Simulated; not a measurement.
# Molecular dynamics of HC$_{18}$

Input file:

```yaml
accuracy: low
crystal:
  lattice:
    - [7.398, 0.0, 0.0]
    - [-3.699, 6.406856, 0.0]
    - [0.0, 0.0, 12.0]
  atoms:
    - { symbol: C, position: [-0.00984191, -0.00529565, 0.09116185] }
    - { symbol: C, position: [0.21168844, 0.10546969, 0.09103186] }
    - { symbol: C, position: [-0.01015816, 0.32683118, 0.08913238] }
    - { symbol: C, position: [0.20954135, 0.43360716, 0.08679918] }
    - { symbol: C, position: [-0.01014974, 0.66229827, 0.08904129] }
    - { symbol: C, position: [0.20954838, 0.77521562, 0.08659437] }
    - { symbol: C, position: [0.32249787, -0.00513386, 0.0890534] }
    - { symbol: C, position: [0.54549591, 0.10539732, 0.08853308] }
    - { symbol: C, position: [0.32250687, 0.32692518, 0.08916053] }
    - { symbol: C, position: [0.54550615, 0.43939527, 0.08858899] }
    - { symbol: C, position: [0.32331159, 0.6612573, 0.06987699] }
    - { symbol: C, position: [0.55107984, 0.77518912, 0.08627097] }
    - { symbol: C, position: [0.65796793, -0.00515676, 0.08880892] }
    - { symbol: C, position: [0.87935084, 0.10542244, 0.09091013] }
    - { symbol: C, position: [0.65675865, 0.32801049, 0.088915] }
    - { symbol: C, position: [0.87934947, 0.43933611, 0.08867175] }
    - { symbol: C, position: [0.65796429, 0.66239546, 0.08882653] }
    - { symbol: C, position: [0.87936027, 0.77319569, 0.09089187] }
    - { symbol: H, position: [0.32163427, 0.65980537, -0.0247697] }
magnetization:
  spin_polarized: true
basis:
  ecutwfc: 420.0
kpoints:
  mp_grid: { grid: [2, 2, 1] }
hamiltonian:
  xc: lda
scf:
  occupations: { method: fermi_dirac, width: 0.02 }
  lower_state_search: "off"
md:
  timestep: 0.5
  n_steps: 50
  ensemble: nvt_langevin
  temperature: 500.0
  initial_velocities: maxwell_boltzmann
  seed: 693568
  friction: 0.01
```

Run as:

```bash
$ dft run input.yaml --threads 1 --pin off --max-ram 3072MiB --backend cpu --events-out ev --progress --plain --runs-dir out
```

It starts from a relaxed structure.

Output, in part (step lines):

```
md step     0: t =     0.00 fs  T =   473.7 K  F+E_penalty+E_count = -4387.11489282 eV  E_kin = 1.163340 eV  (12 SCF iters)
md step     1: t =     0.50 fs  T =   463.9 K  F+E_penalty+E_count = -4387.10430987 eV  E_kin = 1.139275 eV  (7 SCF iters)
md step     2: t =     1.00 fs  T =   447.6 K  F+E_penalty+E_count = -4387.07261430 eV  E_kin = 1.099193 eV  (7 SCF iters)
md step     3: t =     1.50 fs  T =   415.1 K  F+E_penalty+E_count = -4387.02262159 eV  E_kin = 1.019459 eV  (7 SCF iters)
md step     4: t =     2.00 fs  T =   401.3 K  F+E_penalty+E_count = -4386.95924213 eV  E_kin = 0.985586 eV  (7 SCF iters)
md step     5: t =     2.50 fs  T =   351.2 K  F+E_penalty+E_count = -4386.88952442 eV  E_kin = 0.862555 eV  (7 SCF iters)
md step     6: t =     3.00 fs  T =   317.1 K  F+E_penalty+E_count = -4386.81864957 eV  E_kin = 0.778785 eV  (7 SCF iters)
md step     7: t =     3.50 fs  T =   280.4 K  F+E_penalty+E_count = -4386.75322952 eV  E_kin = 0.688624 eV  (7 SCF iters)
md step     8: t =     4.00 fs  T =   245.8 K  F+E_penalty+E_count = -4386.69713398 eV  E_kin = 0.603624 eV  (7 SCF iters)
md step     9: t =     4.50 fs  T =   230.3 K  F+E_penalty+E_count = -4386.64702436 eV  E_kin = 0.565482 eV  (7 SCF iters)
md step    10: t =     5.00 fs  T =   223.6 K  F+E_penalty+E_count = -4386.60262107 eV  E_kin = 0.549046 eV  (8 SCF iters)
md step    11: t =     5.50 fs  T =   221.8 K  F+E_penalty+E_count = -4386.56444208 eV  E_kin = 0.544807 eV  (11 SCF iters)
md step    12: t =     6.00 fs  T =   216.7 K  F+E_penalty+E_count = -4386.53167936 eV  E_kin = 0.532165 eV  (11 SCF iters)
md step    13: t =     6.50 fs  T =   203.8 K  F+E_penalty+E_count = -4386.50208572 eV  E_kin = 0.500473 eV  (11 SCF iters)
md step    14: t =     7.00 fs  T =   200.6 K  F+E_penalty+E_count = -4386.47596704 eV  E_kin = 0.492609 eV  (12 SCF iters)
md step    15: t =     7.50 fs  T =   190.4 K  F+E_penalty+E_count = -4386.45735043 eV  E_kin = 0.467642 eV  (11 SCF iters)
md step    16: t =     8.00 fs  T =   190.5 K  F+E_penalty+E_count = -4386.44803115 eV  E_kin = 0.467866 eV  (12 SCF iters)
md step    17: t =     8.50 fs  T =   178.2 K  F+E_penalty+E_count = -4386.44674972 eV  E_kin = 0.437761 eV  (12 SCF iters)
md step    18: t =     9.00 fs  T =   178.5 K  F+E_penalty+E_count = -4386.45348489 eV  E_kin = 0.438437 eV  (12 SCF iters)
md step    19: t =     9.50 fs  T =   180.7 K  F+E_penalty+E_count = -4386.46600389 eV  E_kin = 0.443740 eV  (12 SCF iters)
md step    20: t =    10.00 fs  T =   197.9 K  F+E_penalty+E_count = -4386.48299458 eV  E_kin = 0.486041 eV  (13 SCF iters)
md step    21: t =    10.50 fs  T =   192.5 K  F+E_penalty+E_count = -4386.50415859 eV  E_kin = 0.472886 eV  (13 SCF iters)
md step    22: t =    11.00 fs  T =   185.2 K  F+E_penalty+E_count = -4386.52540104 eV  E_kin = 0.454760 eV  (13 SCF iters)
md step    23: t =    11.50 fs  T =   208.1 K  F+E_penalty+E_count = -4386.54564751 eV  E_kin = 0.510992 eV  (14 SCF iters)
md step    24: t =    12.00 fs  T =   221.7 K  F+E_penalty+E_count = -4386.56235134 eV  E_kin = 0.544395 eV  (15 SCF iters)
md step    25: t =    12.50 fs  T =   208.5 K  F+E_penalty+E_count = -4386.57415930 eV  E_kin = 0.512116 eV  (15 SCF iters)
md step    26: t =    13.00 fs  T =   206.5 K  F+E_penalty+E_count = -4386.58245966 eV  E_kin = 0.507199 eV  (15 SCF iters)
md step    27: t =    13.50 fs  T =   219.0 K  F+E_penalty+E_count = -4386.58738323 eV  E_kin = 0.537923 eV  (15 SCF iters)
md step    28: t =    14.00 fs  T =   221.1 K  F+E_penalty+E_count = -4386.58983199 eV  E_kin = 0.542912 eV  (15 SCF iters)
md step    29: t =    14.50 fs  T =   217.2 K  F+E_penalty+E_count = -4386.58940032 eV  E_kin = 0.533486 eV  (14 SCF iters)
md step    30: t =    15.00 fs  T =   211.4 K  F+E_penalty+E_count = -4386.58539024 eV  E_kin = 0.519248 eV  (14 SCF iters)
md step    31: t =    15.50 fs  T =   211.9 K  F+E_penalty+E_count = -4386.57815017 eV  E_kin = 0.520302 eV  (14 SCF iters)
md step    32: t =    16.00 fs  T =   214.4 K  F+E_penalty+E_count = -4386.56689974 eV  E_kin = 0.526633 eV  (14 SCF iters)
md step    33: t =    16.50 fs  T =   211.4 K  F+E_penalty+E_count = -4386.55212761 eV  E_kin = 0.519299 eV  (14 SCF iters)
md step    34: t =    17.00 fs  T =   211.8 K  F+E_penalty+E_count = -4386.53548290 eV  E_kin = 0.520226 eV  (14 SCF iters)
md step    35: t =    17.50 fs  T =   199.0 K  F+E_penalty+E_count = -4386.51956660 eV  E_kin = 0.488836 eV  (13 SCF iters)
md step    36: t =    18.00 fs  T =   174.8 K  F+E_penalty+E_count = -4386.50646130 eV  E_kin = 0.429328 eV  (13 SCF iters)
md step    37: t =    18.50 fs  T =   181.6 K  F+E_penalty+E_count = -4386.49422008 eV  E_kin = 0.445886 eV  (13 SCF iters)
md step    38: t =    19.00 fs  T =   172.1 K  F+E_penalty+E_count = -4386.48364182 eV  E_kin = 0.422573 eV  (13 SCF iters)
md step    39: t =    19.50 fs  T =   166.7 K  F+E_penalty+E_count = -4386.47616607 eV  E_kin = 0.409379 eV  (13 SCF iters)
md step    40: t =    20.00 fs  T =   166.8 K  F+E_penalty+E_count = -4386.47102986 eV  E_kin = 0.409617 eV  (14 SCF iters)
md step    41: t =    20.50 fs  T =   178.9 K  F+E_penalty+E_count = -4386.46710894 eV  E_kin = 0.439336 eV  (14 SCF iters)
md step    42: t =    21.00 fs  T =   181.2 K  F+E_penalty+E_count = -4386.46482182 eV  E_kin = 0.444970 eV  (14 SCF iters)
md step    43: t =    21.50 fs  T =   177.2 K  F+E_penalty+E_count = -4386.46387055 eV  E_kin = 0.435131 eV  (14 SCF iters)
md step    44: t =    22.00 fs  T =   181.7 K  F+E_penalty+E_count = -4386.46071534 eV  E_kin = 0.446194 eV  (14 SCF iters)
md step    45: t =    22.50 fs  T =   196.2 K  F+E_penalty+E_count = -4386.45343897 eV  E_kin = 0.481845 eV  (14 SCF iters)
md step    46: t =    23.00 fs  T =   196.0 K  F+E_penalty+E_count = -4386.44249325 eV  E_kin = 0.481255 eV  (14 SCF iters)
md step    47: t =    23.50 fs  T =   196.7 K  F+E_penalty+E_count = -4386.42853905 eV  E_kin = 0.483073 eV  (14 SCF iters)
md step    48: t =    24.00 fs  T =   177.9 K  F+E_penalty+E_count = -4386.41208211 eV  E_kin = 0.437034 eV  (14 SCF iters)
md step    49: t =    24.50 fs  T =   169.0 K  F+E_penalty+E_count = -4386.39547025 eV  E_kin = 0.415089 eV  (13 SCF iters)
md step    50: t =    25.00 fs  T =   154.5 K  F+E_penalty+E_count = -4386.37906240 eV  E_kin = 0.379443 eV  (13 SCF iters)
```

The run went to its last step. The mean temperature of the second half is 62 % below the set value. A run of 0.025 ps of so small a system gives no equilibrium averages. Limits of this set-up: coarse k mesh, slab without dipole correction, low accuracy level.

Mean squared displacements from the first frame to the last, about the centre of mass: C 0.01 Å², H 0.01 Å².

Last frame:

```xyz
19
Lattice="7.3980 0.0000 0.0000 -3.6990 6.4069 0.0000 0.0000 0.0000 12.0000" Properties=species:S:1:pos:R:3
C -0.092 -0.037 0.935
C 1.180 0.631 1.157
C -1.293 2.071 1.124
C -0.079 2.777 1.216
C -2.530 4.188 1.033
C -1.329 4.923 0.991
C 2.430 -0.077 1.070
C 3.663 0.660 1.061
C 1.147 2.064 1.251
C 2.437 2.808 1.145
C -0.100 4.208 0.781
C 1.173 4.950 1.004
C 4.887 -0.067 1.052
C 6.115 0.672 0.998
C 3.675 2.098 1.079
C 4.905 2.791 1.065
C 2.407 4.223 1.012
C 3.631 4.938 0.936
H -0.139 4.239 -0.386
```

The run took 10 min on 1 thread of Intel(R) Xeon(R) Platinum 8259CL CPU @ 2.50GHz (Skylake/Cascade Lake), with other jobs on the host, peak memory 0.84 GiB.
